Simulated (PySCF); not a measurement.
Results of a calculation; reference values are marked as such.
## SiGe2H7O2

SiGe2H7O2 is a small molecule (built as: Ge site whose three back bonds go to SiH3, OGeH3, OH), neutral, doublet. The structure, one conformer, was relaxed in the gas phase by PBE0-D3(BJ)/def2-SVP. No frequency run checks that it is a minimum.

SMILES: [OH][Ge]([SiH3])[O][GeH3]

| atom | x (Å) | y (Å) | z (Å) |
| --- | --- | --- | --- |
| Ge1 | 0.602 | -0.429 | 0.708 |
| Si2 | 2.070 | 1.506 | 0.586 |
| O3 | -0.795 | -0.032 | -0.338 |
| Ge4 | -2.481 | -0.594 | -0.411 |
| O5 | 1.468 | -1.744 | -0.146 |
| H6 | 2.368 | 1.847 | -0.838 |
| H7 | 3.334 | 1.191 | 1.316 |
| H8 | 1.380 | 2.650 | 1.252 |
| H9 | -2.501 | -2.065 | -0.879 |
| H10 | -3.124 | -0.477 | 0.985 |
| H11 | -3.187 | 0.312 | -1.429 |
| H12 | 0.905 | -2.192 | -0.789 |

EPR values by unrestricted B3LYP, IGLO-III on O Si, def2-TZVP-core on Ge, pcH-1 on H (-core: s and p functions uncontracted, three tight s functions added).

Q: Predict g and the largest hyperfine couplings. Where does the spin sit?

A: g = 1.9929, 2.0020, 2.0024. The spin sits on Ge1 (63 %, bonded to 2 O + 1 Si) by Mulliken populations.
```
atom  isotope  isotropic (MHz)  dipolar, principal values (MHz)
 Ge1     73Ge           -232.2                -47.6, 22.9, 24.7
 Si2     29Si           -214.1                -51.7, 24.7, 27.0
  O5      17O            -20.9                -37.2, 18.2, 19.0
  H6       1H             50.2                   -3.7, 0.2, 3.6
  O3      17O             -6.0                -33.2, 16.3, 16.9
 H12       1H             -7.5                 -9.1, -3.2, 12.3
```

Q: How do the isotropic couplings move with BHandHLYP?

A: Ge1 -232.2 to -250.0 MHz, Si2 -214.1 to -211.0 MHz, O5 -20.9 to -26.2 MHz, H6 50.2 to 51.2 MHz.

Hyperfine couplings lack scalar relativity, which matters from Cu on.

The 2 runs behind this took 14 min in all, one thread each of Arm Neoverse V1 on a shared host, launched as `OMP_NUM_THREADS=1 python cluster_run.py task.json out`.
